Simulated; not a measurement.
Species: I4+. Configuration: [Kr] 4d9 5s2 5p1 4f1 (not the ground configuration). All-electron calculation, scalar-relativistic Kohn-Sham, PW91, spin-polarised, spherical densities, point nucleus; open shells are filled with parallel spins first (spin-orbit coupling, left out, can overturn this in heavy ions). Program: a radial shooting solver on a logarithmic mesh with Libxc functionals.

Normalised radial functions P(r) = r R(r), r in bohr:

r,4d down,5s up,4f up
0.003362,0.0001,0.0725,0.0000
0.003852,0.0001,0.0798,0.0000
0.004449,0.0002,0.0879,0.0000
0.005097,0.0003,0.0958,0.0000
0.005886,0.0004,0.1042,0.0000
0.006744,0.0006,0.1119,0.0000
0.007788,0.0010,0.1195,0.0000
0.008923,0.0014,0.1257,0.0000
0.01031,0.0021,0.1307,0.0000
0.01181,0.0030,0.1332,0.0000
0.01363,0.0045,0.1328,0.0000
0.01562,0.0064,0.1287,0.0000
0.01804,0.0094,0.1194,0.0000
0.02083,0.0137,0.1040,0.0001
0.02387,0.0194,0.0832,0.0001
0.02757,0.0279,0.0539,0.0002
0.03158,0.0390,0.0195,0.0004
0.03648,0.0550,-0.0233,0.0006
0.04179,0.0753,-0.0680,0.0010
0.04826,0.1037,-0.1167,0.0016
0.05529,0.1383,-0.1597,0.0025
0.06386,0.1845,-0.1959,0.0040
0.07316,0.2378,-0.2149,0.0062
0.08449,0.3044,-0.2119,0.0097
0.0968,0.3751,-0.1819,0.0147
0.1118,0.4543,-0.1192,0.0223
0.1281,0.5269,-0.0331,0.0326
0.1479,0.5917,0.0768,0.0480
0.1695,0.6297,0.1826,0.0677
0.1957,0.6312,0.2743,0.0953
0.2242,0.5828,0.3187,0.1290
0.259,0.4683,0.3008,0.1734
0.2967,0.2967,0.2137,0.2239
0.3426,0.0540,0.0556,0.2858
0.3957,-0.2327,-0.1414,0.3546
0.4533,-0.5164,-0.3209,0.4233
0.5236,-0.7945,-0.4526,0.4965
0.5998,-1.0021,-0.4809,0.5616
0.6927,-1.1336,-0.3857,0.6212
0.7936,-1.1610,-0.1851,0.6650
0.9166,-1.0927,0.1055,0.6961
1.05,-0.9567,0.3995,0.7111
1.213,-0.7683,0.6693,0.7122
1.389,-0.5791,0.8389,0.6997
1.605,-0.3946,0.9020,0.6717
1.838,-0.2517,0.8525,0.6294
2.123,-0.1410,0.7107,0.5660
2.432,-0.0730,0.5326,0.4890
2.809,-0.0319,0.3447,0.3950
3.218,-0.0127,0.2008,0.3034
3.717,-0.0040,0.0980,0.2135
4.258,-0.0011,0.0428,0.1413
4.918,-0.0002,0.0147,0.0806
5.634,0.0000,0.0043,0.0409
6.507,0.0000,0.0009,0.0169

4d down: eigenvalue -99.438 eV, 1 radial node at r = 0.353 bohr, <r> = 0.899 bohr, 90 % of the charge inside 1.36 bohr. 5s up: eigenvalue -60.642 eV, 4 radial nodes at r = 0.0338, 0.134, 0.357, 0.872 bohr, <r> = 1.75 bohr, 90 % of the charge inside 2.49 bohr. 4f up: eigenvalue -26.849 eV, 0 radial nodes, <r> = 1.70 bohr, 90 % of the charge inside 2.88 bohr.

The run behind this took 0.27 s of wall time on one thread (processor not recorded).
